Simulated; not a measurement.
Species: Cl10+. Configuration: [He] 2s2 2p2 3p1 (not the ground configuration). All-electron calculation, scalar-relativistic Kohn-Sham, r2SCAN, spin-unpolarised, spherical densities, finite nucleus; meta-GGA in the generalised Kohn-Sham scheme; Fermi nuclear charge, rms radius 3.3654 fm. Program: a radial shooting solver on a logarithmic mesh with Libxc functionals.

Local quantities along the radius. ELF = 1/(1 + alpha^2) is the electron localisation function; alpha = (tau - tau_W)/tau_unif compares the Pauli kinetic energy density with that of the uniform gas. tau is taken from the large components.

```
   r/bohr * ELF (the largest magnitude, 1, reaches the edge; | marks zero)
 0.006428 |                                                      *
 0.008042 |                                                      *
  0.01006 |                                                      *
  0.01259 |                                                      *
  0.01575 |                                                      *
  0.01954 |                                                      *
  0.02445 |                                                      *
  0.03059 |                                                      *
  0.03827 |                                                      *
  0.04788 |                                                      *
  0.05942 |                                                      *
  0.07434 |                                                     *
    0.093 |                                               *
   0.1164 |                           *
   0.1456 |         *
   0.1807 |       *
    0.226 |                 *
   0.2828 |                                     *
   0.3538 |                                            *
   0.4426 |                                         *
   0.5537 |                   *
   0.6872 |   *
   0.8597 |  *
    1.076 |        *
    1.346 |        *
    1.684 |  *
    2.089 *
    2.614 *
```

On this mesh the ELF has minima near r = 0.16, 0.77 bohr, which separate the shells, and maxima near 0.35 (0.82), 1.2 (0.19).

Run time: the calculation behind this took 0.05 s on one thread (processor not recorded).
